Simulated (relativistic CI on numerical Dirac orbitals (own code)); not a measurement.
Radial parameters of Es49+

These numbers are calculated, not measured: Dirac-Coulomb-Breit CI, KLI orbitals optimised for each configuration, a model potential for QED, unscaled Slater integrals (own radial code, finite nucleus).

Slater integrals F^k, G^k are unscaled and averaged over j, outside the closed core [Ar] 3d10; ζ comes from projecting the Hamiltonian with its Breit term on Σ l·s of the shell.

- 4s²4p⁶4d¹⁰4f⁴: F^2(4f,4f) = 392170, F^4(4f,4f) = 257340, F^6(4f,4f) = 188770, ζ(4f) = 50752 cm⁻¹; <r>(4f) = 0.2716, <r^2>(4f) = 0.08371 (bohr units).
- 4s²4p⁶4d¹⁰4f³5s: F^2(4f,4f) = 394590, F^4(4f,4f) = 259020, F^6(4f,4f) = 190030, ζ(4f) = 51481, G^3(4f,5s) = 51178 cm⁻¹; <r>(4f) = 0.2702, <r^2>(4f) = 0.08281, <r>(5s) = 0.4828, <r^2>(5s) = 0.2606 (bohr units).
- 4s²4p⁵4d¹⁰4f⁵: ζ(4p) = 2.1519e+06, F^2(4f,4f) = 391610, F^4(4f,4f) = 256950, F^6(4f,4f) = 188470, F^2(4p,4f) = 350590, G^2(4p,4f) = 275330, G^4(4p,4f) = 202590, ζ(4f) = 50301 cm⁻¹; <r>(4p) = 0.2886, <r^2>(4p) = 0.0948, <r>(4f) = 0.2719, <r^2>(4f) = 0.08392 (bohr units).

Averages of the first 10 configurations, taken without configuration mixing, which lowers the lowest level and can move excited configurations by several eV; other configurations of the list can lie among them:

```json
{"Configuration": "4s²4p⁶4d¹⁰4f⁴", "Parity": "even", "States": "1001", "Average energy above the lowest level (eV)": "61.3"}
{"Configuration": "4s²4p⁶4d¹⁰4f³5s", "Parity": "odd", "States": "728", "Average energy above the lowest level (eV)": "549.0"}
{"Configuration": "4s²4p⁵4d¹⁰4f⁵", "Parity": "even", "States": "12012", "Average energy above the lowest level (eV)": "934.6"}
{"Configuration": "4s²4p⁶4d¹⁰4f²5s²", "Parity": "even", "States": "91", "Average energy above the lowest level (eV)": "1054.0"}
{"Configuration": "4s4p⁶4d¹⁰4f⁵", "Parity": "odd", "States": "4004", "Average energy above the lowest level (eV)": "1394.3"}
{"Configuration": "4s²4p⁶4d¹⁰4f²5s5p", "Parity": "odd", "States": "1092", "Average energy above the lowest level (eV)": "1242.0"}
{"Configuration": "4s²4p⁶4d¹⁰4f³5d", "Parity": "odd", "States": "3640", "Average energy above the lowest level (eV)": "945.1"}
{"Configuration": "4s²4p⁶4d¹⁰4f²5p²", "Parity": "even", "States": "1365", "Average energy above the lowest level (eV)": "1438.8"}
{"Configuration": "4s²4p⁶4d⁹4f³5s²", "Parity": "odd", "States": "3640", "Average energy above the lowest level (eV)": "1440.3"}
{"Configuration": "4s²4p⁶4d¹⁰4f³6s", "Parity": "odd", "States": "728", "Average energy above the lowest level (eV)": "1324.3"}
```

The calculation behind this took 1.3 s of wall time on one thread (processor not recorded).
